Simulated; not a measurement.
Insertion of a multiple bond into an element–hydrogen or element–carbon bond (the π bond opens)

Start structure (C₅H₁₂BN, closed shell), relaxed at PBE0-D4/def2-TZVP:

```
atom    x (Å)    y (Å)    z (Å)
  B1  -0.9861   0.0114   0.6208
  C2  -1.1597  -1.1432  -0.4300
  C3  -1.9467   1.2464   0.5708
  C4   0.0885  -0.0816   1.7626
  N5   1.0456   1.7386  -1.3403
  C6   1.6805   0.7812  -1.3690
  C7   2.4754  -0.4287  -1.4008
  H8  -0.2960  -1.8033  -0.5435
  H9  -1.9882  -1.7727  -0.0727
 H10  -1.4727  -0.7791  -1.4127
 H11  -2.9161   1.0444   0.1079
 H12  -1.4412   1.9791  -0.0754
 H13  -2.0984   1.7391   1.5347
 H14   0.8842  -0.8127   1.5986
 H15   0.5326   0.8910   1.9941
 H16  -0.4377  -0.3872   2.6786
 H17   1.9780  -1.1848  -2.0099
 H18   2.5992  -0.8170  -0.3888
 H19   3.4590  -0.2212  -1.8247
```

The step: C₃H₉B ([CH3][B]([CH3])[CH3]) + C₂H₃N (CC#N) → C₅H₁₂BN ([CH3][B]([CH3])[N][C]([CH3])[CH3]); bonds formed: B1–N5, C2–C6; bonds broken: B1–C2. Program: an electronic-structure code. Basis: def2-TZVPP and def2-QZVPP. Cores are frozen in the correlated methods. Extrapolation: Hartree–Fock as exp(−7.88 √X), correlation as X^−2.97. Energies below are by CCSD(T) at an estimated basis limit (MP2 extrapolated from triple and quadruple zeta, plus CCSD(T) − MP2 in triple zeta).

What are the electronic barrier and the energy of the step, from the start structure to the end structure? (Judge from chemistry; the value comes from the calculation.)

The calculation gives: Barrier 30.61 kcal/mol; step energy -24.90 kcal/mol (downhill); reverse barrier, their difference, 55.51 kcal/mol. Barrier and step energy count from the start structure, the reverse barrier from the end structure.

The saddle point: One imaginary mode of 436i cm⁻¹.
```tsv
pair	start (Å)	saddle (Å)	end (Å)
B1–N5	3.31	1.61	1.37
C2–C6	3.56	2.00	1.50
B1–C2	1.57	1.83	3.64
```

Zero-point energy (harmonic, PBE0-D4): ZPE is 99.77 kcal/mol at the start and 101.97 kcal/mol at the saddle, so the barrier goes from 30.61 to 32.80 kcal/mol.

The T1 diagnostic stays at or below 0.013.

Labels in which every atom is bracketed show which atoms are joined, not bond orders.

For scale, one of the runs: CCSD(T)/def2-TZVPP, 385 basis functions, launched by `dft run in.yaml --threads 4 --pin off --events-out ev --progress --plain --max-ram 46080MiB --backend cuda --devices 0, --max-vram 37GiB`. The run took 21 s on 4 CPU threads of an AMD EPYC 7R13 and a share of one NVIDIA H100 (shared host), with 1.6 GiB of host memory at its peak.
